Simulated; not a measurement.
Computed with an electronic-structure code on PBE0-D4/def2-TZVP structures; ΔE is electronic, products minus reactants. CCSD(T)/CBS adds triple-zeta CCSD(T) − MP2 to the extrapolated MP2 energy (def2 sets, frozen cores). Functionals use def2-TZVPP. Each species was taken in one conformer, which may not be the lowest.

Reaction (isomerisation): `OC1([SiH3])CC1` → `C=CCO[SiH3]`

Is it downhill or uphill in electronic energy at CCSD(T)/CBS, and by how much? (Best estimate.)

The program gave: Downhill: ΔE = -27.7 kcal/mol.

What do these levels give: ωB97M-V, HF/def2-TZVPP, MP2/def2-TZVPP, CCSD(T)/def2-TZVPP, MP2/CBS(def2), CCSD/CBS(def2)? (Estimate.)

The program gave: ωB97M-V -25.3, HF/def2-TZVPP -35.9, MP2/def2-TZVPP -25.3, CCSD(T)/def2-TZVPP -27.6, MP2/CBS(def2) -25.4, CCSD/CBS(def2) -28.3 kcal/mol.

Largest T1 diagnostic among the species: 0.011.

The D4 term adds +1.1 kcal/mol with B3LYP and +0.5 kcal/mol with PBE0; it sums over pairs of atoms, weighted by their polarisabilities, and B3LYP, whose exchange is more repulsive, gets the larger term. In def2-TZVPP, CCSD(T) changes the Hartree–Fock value by +8.3 kcal/mol (the triples alone add +0.7 kcal/mol) and MP2 changes it by +10.6 kcal/mol.

B3LYP here is the variant with VWN-RPA as its local correlation; programs differ in this.

Wall-clock times of runs on species here (13 atoms): PBE0-D4/def2-TZVPP single point (2 runs), 2.2 to 3.2 s each; wB97M-V/def2-TZVPP single point (2 runs), 7.5 to 13 s each; PBE0-D4/def2-TZVP relaxation (2 runs), 18 to 25 s each; PBE0-D4/def2-TZVP vibrational analysis, 3.1 min. They ran on 4 threads of Intel Xeon Platinum 8488C (where recorded). Some hosts were shared, and the program was a development build.
